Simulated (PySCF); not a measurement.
**NMR problem set**

Relativity neglected, single conformer, one averaged value for each set of equivalent atoms, no solvent. GFN2-xTB geometry; PBE0/pcSseg-1 with gauge-including orbitals; PySCF 2.14.0 with density-fitted response routines.

Shifts are taken against calculated references (same method and geometry level): TMS for 1H, 13C. Where no couplings were computed, multiplicities follow the n + 1 count of equivalent neighbours, and m marks all less simple cases (inequivalent or close neighbours, rings, F or P nearby). Acid and N–H amide carbonyl carbons lie up to 10 ppm further downfield in solution (hydrogen bonding). Shifts are as computed. Against solution values, carbons near 30 ppm lie about +3 ppm off and those near 130 ppm about +5 ppm. Of 1211 compounds with measured shifts, 218 miss one by over three times the rms of a fit or turn the order of signals round; such compounds aren't used in these exercises. Groups on amide-type nitrogens are kept apart (slow C–N rotation). OH and NH positions are gas-phase values without hydrogen bonding to other molecules.

**Question.** C5H9NO2. 1H NMR (400 MHz, computed): δ 6.22 (br, 1H), 4.33 (br, 1H), 3.14 (q, 1H), 2.22 (s, 3H), 1.42 (d, 3H). 13C{1H} NMR (computed): δ 217.8 (C), 169.8 (C), 58.7 (CH), 29.1 (CH3), 13.7 (CH3). Identify the compound.

**Answer.** `CC(=O)[C@H](C)C(N)=O`. Rings plus π bonds: 2 (no ring in the answer). 5 carbon signals for 5 carbons: no two carbons are equivalent. Carbon types of the structure: 2 × C, 1 × CH, 2 × CH3, leaving 2 H on heteroatoms. δC 217.8: ketone carbonyl carbon; the double bond to the heteroatom, with no lone-pair donor beside it, deshields it most. δC 169.8: amide carbonyl carbon; lone-pair donation from the attached heteroatom keeps it upfield of a ketone carbonyl. δC 29.1: methyl carbon α to a carbonyl; the adjacent C=O deshields it moderately. δH 2.22: hydrogen on a methyl carbon α to a carbonyl; α to C=O.

This is the structure that produced the data.

**Question.** C5H9NO2. 1H NMR (500 MHz, computed): δ 7.09 (t, 1H), 4.12 (d, 2H), 3.49 (s, 3H), 2.18 (s, 3H). 13C{1H} NMR (computed): δ 182.0 (C), 156.4 (CH), 79.1 (CH2), 63.4 (CH3), 26.6 (CH3). Give a structure.

**Answer.** `N(=C/COC)/C(C)=O`. The formula gives 2 degrees of unsaturation (no ring in the answer). 5 carbon signals for 5 carbons: no two carbons are equivalent. Carbon types of the structure: 1 × C, 1 × CH, 1 × CH2, 2 × CH3, which accounts for all hydrogens. δC 182.0: amide carbonyl carbon; lone-pair donation from the attached heteroatom keeps it upfield of a ketone carbonyl. δC 156.4: C=N carbon. δC 79.1: sp3 CH2 bonded to O; the inductive effect lowers its shielding. δC 63.4: methyl carbon bonded to O; the inductive effect lowers its shielding.

The data come from this structure; uniqueness wasn't tested.

Of two timed runs behind this (PBE0/pcSseg-1 NMR shielding; inputs of 17 atoms), the shorter needed 33 s of wall time and the longer 47 s, on one thread of Arm Neoverse V1 (where recorded). Some hosts were shared, so the times are rough.
